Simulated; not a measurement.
Born–Oppenheimer molecular dynamics of C2H6AlLi (10 atoms, charge 0, multiplicity 1). It starts from a relaxed structure.

Computed with RKS PBE0-D4/6-31G.

* ensemble: NVE (Milne-controlled integrator)
* time step: 0.5 fs
* steps asked: 100
* starting velocities drawn for: 1000 K
* seed: 858359

First frame:

```xyz
10
Properties=species:S:1:pos:R:3
Li -2.081 0.746 0.697
C -0.073 0.795 0.418
C -0.730 -0.508 -0.149
Al 1.287 -0.462 -0.431
H 0.093 0.889 1.493
H -0.154 1.728 -0.145
H -1.017 -1.308 0.537
H -1.264 -0.470 -1.102
H 1.780 -0.062 -1.916
H 2.160 -1.349 0.598
```

Question: What does the run give?

Answer: All steps were run.

* steps done: 100
* time covered: 50 fs
* mean temperature over the second half: 423 K
* spread of the potential energy over the second half: 8.7 meV per atom
* mean potential energy of the second half above the start: 59.7 meV per atom

The conserved energy stayed within 0.028 meV per atom of its start (net change -0.0084 meV per atom), so the integration is sound. A run of 0.05 ps of so small a system gives no equilibrium averages. Limits of this set-up: no polarisation functions.

Question: What happens to the structure?

Answer: The same pairs are bonded in the first frame and the last. Pairs count as bonded within 1.25 times the sum of covalent radii (0.12 Å more for H–H). This is one draw of velocities; another would differ in detail.

Question: How do temperature and energy run in time?

Answer: 
| time (fs) | T (K) | potential energy less start (eV) | conserved less start (meV/atom) |
| --- | --- | --- | --- |
| 0.0 | 1000 | 0.000 | 0.00 |
| 1.5 | 884 | 0.120 | -0.01 |
| 3.0 | 682 | 0.329 | -0.01 |
| 4.5 | 537 | 0.479 | 0.00 |
| 6.0 | 440 | 0.579 | 0.00 |
| 7.5 | 402 | 0.618 | 0.00 |
| 9.0 | 461 | 0.557 | -0.01 |
| 10.5 | 531 | 0.484 | -0.01 |
| 12.0 | 466 | 0.552 | -0.01 |
| 13.5 | 333 | 0.690 | -0.01 |
| 15.0 | 336 | 0.687 | -0.01 |
| 16.5 | 448 | 0.571 | 0.00 |
| 18.0 | 518 | 0.498 | 0.00 |
| 19.5 | 543 | 0.473 | -0.01 |
| 21.0 | 542 | 0.473 | -0.01 |
| 22.5 | 481 | 0.536 | -0.01 |
| 24.0 | 422 | 0.598 | -0.01 |
| 25.5 | 424 | 0.596 | 0.00 |
| 27.0 | 416 | 0.604 | 0.00 |
| 28.5 | 370 | 0.651 | -0.01 |
| 30.0 | 329 | 0.694 | -0.01 |
| 31.5 | 277 | 0.747 | -0.01 |
| 33.0 | 255 | 0.770 | -0.01 |
| 34.5 | 382 | 0.639 | -0.01 |
| 36.0 | 551 | 0.464 | 0.00 |
| 37.5 | 565 | 0.450 | 0.00 |
| 39.0 | 472 | 0.546 | 0.00 |
| 40.5 | 437 | 0.582 | -0.01 |
| 42.0 | 449 | 0.569 | -0.01 |
| 43.5 | 434 | 0.585 | -0.01 |
| 45.0 | 458 | 0.560 | -0.01 |
| 46.5 | 517 | 0.499 | 0.00 |
| 48.0 | 486 | 0.532 | 0.00 |
| 49.5 | 364 | 0.657 | -0.01 |

The run took 3 min on 1 thread of Intel(R) Xeon(R) 6975P-C (Granite Rapids) (shared host), peak memory 0.13 GiB.
